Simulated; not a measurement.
Consider the substitution at a C–F bond: `F[CH2][ZnH]` + CH₃SH → `CS[CH2][ZnH]` + H–F.

Gas-phase electronic energies from the program, PBE0-D4/def2-TZVP geometries. CBS: MP2 limit from def2 TZ/QZ plus the TZ coupled-cluster correction, frozen cores. This one scheme is used for every species. Scalar relativity is left out up to krypton. Each species was taken in one conformer, which may not be the lowest.

```csv
species,HF/def2-SVP energy (Eh)
`F[CH2][ZnH]`,-1916.44870
CH₃SH,-437.56663
`CS[CH2][ZnH]`,-2254.09493
H–F,-99.93236
```

(1) Work out ΔE.

Largest T1 diagnostic among the species: 0.014.

Answers

(1) ΔE = (-2254.09493) + (-99.93236) − (-1916.44870) − (-437.56663) = -0.01196 Eh = -7.5 kcal/mol. CCSD(T)/CBS gives -18.2 kcal/mol.

From r2SCAN to r2SCAN0 (25 % exact exchange), in def2-TZVPP and without D4, ΔE moves by −0.8 kcal/mol. The D4 term adds −3.0 kcal/mol with B3LYP and −1.6 kcal/mol with PBE0; it sums over pairs of atoms, weighted by their polarisabilities, and B3LYP, whose exchange is more repulsive, gets the larger term.

B3LYP here is the variant with VWN-RPA as its local correlation; programs differ in this.

Wall-clock times of runs on species here (2 to 10 atoms): CCSD(T)/def2-SVP single point (2 runs), 0.15 to 0.2 s each; PBE0-D4/def2-TZVP vibrational analysis (4 runs), 1.2 to 92 s each. They ran on 2 to 4 threads of Intel Xeon 6975P-C or Intel Xeon Platinum 8175M (where recorded). Some hosts were shared, and the program was a development build.
